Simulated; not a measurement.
Input (MP2/def2-TZVP):

Input:
```yaml
crystal:
  periodic: [false, false, false]
  atoms:
    - {symbol: Zn, position_ang: [-0.00000000, -0.00000000, -0.04961585]}
    - {symbol: H, position_ang: [0.00000000, 0.00000000, 1.48847542]}
basis:
  gaussian:
    orbitals: def2-TZVP
total_charge: 1
magnetization: {spin_polarized: false}
correlation: {method: mp2, electrons: outside_noble_gas}
relax: {f_tol: 0.003, max_steps: 100}
```

Output:

```
Functional definition: HF
these checks for a lower state are left out or cut short: cluster_reference
integrals: 0.01 GiB planned
489 factors; integrals over basis functions are off by at most 6.1e-4 eV
mean field: 0.08 GiB planned
mean field evaluation 1: about -48383.4832 eV, gradient 1.4e1 eV
mean field evaluation 2: about -48383.4830 eV, gradient 1.4e1 eV
mean field evaluation 4: about -48383.7178 eV, gradient 2.2e0 eV
mean field evaluation 8: about -48383.7237 eV, gradient 3.1e-3 eV
mean field -48383.72366555 eV, -1778.0690490430 hartree, gradient 2.3e-6 eV, S^2 0.000000; 0 other end points of the search recorded, 0 dependent functions left out
9 core orbitals not correlated
reference -48383.72366555 eV, -1778.0690490430 hartree; 6, 6 occupied and 39, 39 virtual orbitals, 489 factors
densities: 0.07 GiB planned
second order -10.77021123 eV of doubles, -0.00000000 eV of singles
the calculation of the forces begins
relax step   1: F+E_penalty+E_count = -48394.49387677 eV  Δ(F+E_penalty+E_count) = +0.000e0 eV  max|allowed force component| = 3.422e-1 eV/Å  Δτ_max = 0.0000 Å  (41 SCF iters, accepted)
these checks for a lower state are left out or cut short: starts, cluster_reference, orbital_swaps, neighbouring_geometries, increment
integrals: 0.01 GiB planned
489 factors; integrals over basis functions are off by at most 5.5e-4 eV
mean field: 0.08 GiB planned
mean field evaluation 16: about -48383.7185 eV, gradient 1.1e-2 eV
mean field -48383.71848535 eV, -1778.0688586744 hartree, gradient 6.4e-6 eV, S^2 0.000000; 0 other end points of the search recorded, 0 dependent functions left out
9 core orbitals not correlated
reference -48383.71848535 eV, -1778.0688586744 hartree; 6, 6 occupied and 39, 39 virtual orbitals, 489 factors
densities: 0.07 GiB planned
second order -10.77936847 eV of doubles, -0.00000000 eV of singles
the calculation of the forces begins
relax step   2: F+E_penalty+E_count = -48394.49785382 eV  Δ(F+E_penalty+E_count) = -3.977e-3 eV  max|allowed force component| = 1.087e-1 eV/Å  Δτ_max = 0.0088 Å  (32 SCF iters, accepted)
these checks for a lower state are left out or cut short: starts, cluster_reference, orbital_swaps, neighbouring_geometries, increment
integrals: 0.01 GiB planned
489 factors; integrals over basis functions are off by at most 5.3e-4 eV
mean field: 0.08 GiB planned
mean field -48383.71460180 eV, -1778.0687159565 hartree, gradient 6.7e-6 eV, S^2 0.000000; 0 other end points of the search recorded, 0 dependent functions left out
9 core orbitals not correlated
reference -48383.71460180 eV, -1778.0687159565 hartree; 6, 6 occupied and 39, 39 virtual orbitals, 489 factors
densities: 0.07 GiB planned
second order -10.78367397 eV of doubles, -0.00000000 eV of singles
the calculation of the forces begins
relax step   3: F+E_penalty+E_count = -48394.49827577 eV  Δ(F+E_penalty+E_count) = -4.220e-4 eV  max|allowed force component| = 1.956e-3 eV/Å  Δτ_max = 0.0039 Å  (33 SCF iters, accepted)
these checks for a lower state are left out or cut short: cluster_reference
integrals: 0.01 GiB planned
489 factors; integrals over basis functions are off by at most 5.3e-4 eV
mean field: 0.08 GiB planned
mean field evaluation 32: about -48383.4679 eV, gradient 1.5e1 eV
mean field -48383.71460180 eV, -1778.0687159565 hartree, gradient 6.7e-6 eV, S^2 0.000000; 1 other end points of the search recorded, 0 dependent functions left out
9 core orbitals not correlated
reference -48383.71460180 eV, -1778.0687159565 hartree; 6, 6 occupied and 39, 39 virtual orbitals, 489 factors
densities: 0.07 GiB planned
second order -10.78367397 eV of doubles, -0.00000000 eV of singles
the calculation of the forces begins
Total energy: -48394.49827577 eV, -1778.4650086656 hartree
Atom 0 at     0.000000    -0.000000    -0.036925 Å, force     0.000000     0.000000    -0.001956 eV/Å
Atom 1 at    -0.000000     0.000000     1.475784 Å, force    -0.000000    -0.000000     0.001956 eV/Å
Dipole moment:    -0.000000     0.000000    -0.426451 e Å
Checks for a lower state left out: cluster_reference
```
